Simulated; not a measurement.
Values are calculated unless marked as measured or tabulated.
Rh34+, 11 electrons, occupied as [Ne] 3s1 (the NIST ground configuration).

Code: a radial shooting solver on a logarithmic mesh with Libxc functionals. Model: Dirac Kohn-Sham, PBE, spin-unpolarised, spherical densities, finite nucleus; Fermi nuclear charge, rms radius 4.4945 fm.

Energy parts (eV):
total: -104440.866
kinetic: 109668.735
electron-nucleus: -225225.206
Hartree: 13238.269
exchange-correlation: -2122.664

Orbitals (lengths in bohr, moments of r in powers of bohr; r(max) is where P^2 peaks):
orbital  occ.  eigenvalue (eV)   r(max)      <r>
1s1/2       2        -25009.30  0.02117  0.03260
2s1/2       2        -5203.955   0.1188   0.1389
2p1/2       2        -4983.263  0.09193   0.1178
2p3/2       4        -4832.735  0.09590   0.1224
3s1/2       1        -2099.247   0.3194   0.3358
3p1/2       0        -2024.562   0.3014   0.3198
3p3/2       0        -1986.298   0.3085   0.3266
3d3/2       0        -1884.631   0.2417   0.2844
3d5/2       0        -1875.536   0.2436   0.2866
4s1/2       0        -1127.001   0.6284   0.6193
4f5/2       0        -1016.033   0.4542   0.5110
4f7/2       0        -1014.543   0.4553   0.5123

The highest occupied level is 3s1/2 at -2099.2 eV. The electron density at the nucleus is 1.205e+05 e/bohr^3. The density falls to 0.001 e/bohr^3 at r = 0.82 bohr. Summed over all electrons, <r^2> = 0.2832 bohr^2, which gives a Langevin (diamagnetic) susceptibility term of -0.224 x 10^-6 cm^3/mol. For comparison, the ionisation energy in NIST's Atomic Spectra Database is 2129.2 eV (semi-empirical). In exact Kohn-Sham theory the highest level is minus the ionisation energy, but local and semilocal functionals leave it too shallow, through self-interaction and a potential that decays too fast; potentials with the right tail come closer.

Beside tabulated values, note that spin-unpolarised runs miss the spin-polarisation part of the exchange energy of open shells.

Timing: the calculation behind this needed 0.08 s (wall time) on one thread (processor not recorded).
